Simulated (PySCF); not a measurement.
H₃NPb (SMILES [NH2][PbH]), singlet, geometry from GFN2-xTB (such geometries of metal compounds can be far from the true shape) (core potentials on Pb).

Input for PySCF:
```python
from pyscf import gto, scf, dft, tdscf

mol = gto.M(
    atom='''
Pb   -0.058183    0.136343    0.163075
H    -0.741458    1.304002   -1.088525
N     0.572957   -1.297445   -1.275700
H     0.468664   -1.229658   -2.273509
H     1.033068   -2.172345   -1.080177
''',
    basis='def2-svp',
    ecp={'Pb': 'def2-svp'},
    charge=0,
    spin=0,
    verbose=4,
)

mf = dft.RKS(mol)
mf.xc = 'lc_wpbe'
mf.kernel()
td = mf.TDDFT()
td.nstates = 5
td.kernel()
td.analyze(verbose=3)
```

**Question.** What does this run give for the lowest excitation energy found, Mulliken (on the basis functions themselves) charges in atom order?

**Answer.** 
| Item | Value |
|---|---|
| lowest excitation energy found | 3.50 eV |
| Mulliken (on the basis functions themselves) charges in atom order | Pb1 0.44, H2 -0.18, N3 -0.50, H4 0.12, H5 0.12 |
